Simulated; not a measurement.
Reaction (formal exchange of groups at the Se–Si bond): `C[SiH](N)[SeH]` + `ClC1=NCO1` → `[SeH]C1=NCO1` + `C[SiH](N)Cl`

Isolated molecules relaxed with PBE0-D4/def2-TZVP; ΔE leaves out vibrations. CCSD(T)/CBS adds triple-zeta CCSD(T) − MP2 to the extrapolated MP2 energy (def2 sets, frozen cores). DFT in def2-TZVPP. For Se outer-core shells are correlated without core-valence functions, which leaves a few kJ/mol of doubt a bond. Scalar relativity is left out up to krypton. One conformer a species, not always the lowest.

`C[SiH](N)[SeH]`:

Z-matrix (Å, degrees):
```
C
Si 1 1.861
H 1 1.092 2 110.8
H 1 1.094 2 110.9 3 -120.7
H 1 1.092 2 110.3 3 119.8
N 2 1.711 1 107.8 3 58.5
Se 2 2.289 1 113.7 3 -57.5
H 2 1.492 1 109.2 3 -174.6
H 6 1.006 2 121.6 1 -176.4
H 6 1.006 2 121.0 1 30.7
H 7 1.468 2 92.9 1 -96.7
```

`ClC1=NCO1`:

Cartesian coordinates in Å:
```
Cl 1.939 0.334 1.728
C 0.731 0.051 0.588
N 0.576 -0.853 -0.299
C -0.654 -0.114 -0.584
O -0.343 0.858 0.476
H -1.573 -0.652 -0.352
H -0.676 0.376 -1.557
```

`[SeH]C1=NCO1`:

Cartesian coordinates in Å:
```
Se -0.594 1.986 1.318
C -0.322 0.492 0.207
N -1.034 -0.020 -0.726
C 0.058 -0.982 -0.814
O 0.778 -0.301 0.271
H 0.684 1.769 2.006
H 0.633 -0.943 -1.740
H -0.201 -2.001 -0.522
```

`C[SiH](N)Cl`:

```xyz
10

C    -0.849   -0.529   -0.993
Si    0.370    0.518   -0.069
N     0.889   -0.297    1.337
Cl   -0.563    2.338    0.312
H    -1.201   -0.010   -1.886
H    -0.390   -1.475   -1.292
H    -1.719   -0.748   -0.369
H     1.578    0.864   -0.851
H     0.213   -0.723    1.951
H     1.671    0.062    1.861
```

CCSD(T)/CBS gives -15.6 kcal/mol.

**Question.** Another level gave -16.1 kcal/mol. Which?
A. CCSD/def2-TZVPP
B. r2SCAN-D4/def2-TZVPP
C. HF/def2-TZVPP
D. PBE/def2-TZVPP

**Answer.** A. CCSD/def2-TZVPP -16.1, PBE -14.0, r2SCAN-D4 -15.1, HF/def2-TZVPP -17.2 kcal/mol.

Largest T1 diagnostic among the species: 0.014.

In def2-TZVPP, CCSD(T) changes the Hartree–Fock value by +1.4 kcal/mol (the triples alone add +0.3 kcal/mol) and MP2 changes it by +1.0 kcal/mol.

CCSD(T)/CBS has its own doubt, a few kJ/mol and more with outer-core shells, so smaller differences from it don't rank the levels.

Wall-clock times of runs on species here (7 to 11 atoms): PBE0-D4/def2-TZVPP single point (4 runs), 2.7 to 3.4 s each on 2 to 4 threads; r2SCAN-D4/def2-TZVPP single point (4 runs), 4.1 to 5.5 s each on 2 to 4 threads; PBE0-D4/def2-TZVP relaxation (4 runs), 21 to 32 s each on 2 to 4 threads, plus one NVIDIA H100 GPU for one of the runs; PBE0-D4/def2-TZVP vibrational analysis (2 runs), 95 s to 1.9 min each on 2 threads, plus one NVIDIA H100 GPU for one of the runs; CCSD(T)/def2-TZVPP single point (4 runs), 6 s to 2.7 min each on 2 to 4 threads, plus one NVIDIA H100 GPU for one of the runs. They ran on various AMD EPYC and Arm Neoverse processors. The hosts and some GPUs were shared, and the program was a development build.
